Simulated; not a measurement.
Reactions of C2H7BO2, SMILES `COB(C)O`.

Gas-phase electronic energies from the program, PBE0-D4/def2-TZVP geometries. CBS: MP2 limit from def2 TZ/QZ plus the TZ coupled-cluster correction, frozen cores. This one scheme is used for every species. Functionals use def2-TZVPP. def2 core potentials past Kr. For Br, Ge, I, Sn outer-core shells are correlated without core-valence functions, which leaves a few kJ/mol of doubt a bond. Scalar relativity is left out up to krypton. One conformer a species, not always the lowest.

```
                                                                 reaction  r2SCAN-D4 (kcal/mol)  HF/CBS(def2) (kcal/mol)
                                            `COB(C)O` + H₂ → `CBOC` + H₂O                  28.0                     24.2
                              `COB(C)O` + `COB(O)O` → `COB(O)OC` + `COBO`                  24.7                     21.0
                                                      `COB(C)O` → `CCOBO`                   8.6                      6.6
                              `COB(C)O` + `CCCCCS` → `COB(C)S` + `CCCCCO`                  21.6                     23.5
                                        `COB(C)O` + H–F → `COB(C)F` + H₂O                  -4.1                     -5.6
                                      `COB(C)O` + HBr → `CB(O)Br` + CH₃OH                  10.6                     12.2
`COB(C)O` + `[F][Sn]([F])([F])[I]` → `COB(O)F` + `[CH3][Sn]([F])([F])[I]`                 -23.4                    -25.9
                                   `COB(C)O` + `OCS` → `CB(O)SCO` + CH₃OH                  12.5                     19.1
                                        `COB(C)O` + H–F → `COB(O)F` + CH₄                 -34.8                    -39.8
           `COB(C)O` + `[BH2][GeH2][Br]` → `COB(C)Br` + `[BH2][GeH2][OH]`                  25.4                     28.8
```

Q: Give the CCSD(T)/CBS values in the same order. (An estimate is asked.)

A: The calculation gave: 25.5, 24.4, 7.8, 22.7, -3.3, 10.3, -24.2, 13.4, -32.3, 24.3 kcal/mol.

Largest T1 diagnostic: 0.013, for `[F][Sn]([F])([F])[I]`.

Wall-clock times of runs on species here (2 to 18 atoms): PBE0-D4/def2-TZVPP single point (25 runs), 0.05 to 6 s each on 2 to 4 threads, plus one NVIDIA H100 GPU for 3 of the runs; PBE0-D4/def2-TZVP vibrational analysis (21 runs), 0.15 s to 5.1 min each on 2 to 4 threads. They ran on various AMD EPYC, Arm Neoverse and Intel Xeon processors (where recorded). Some hosts and some GPUs were shared, so the times are rough. The program was a development build.
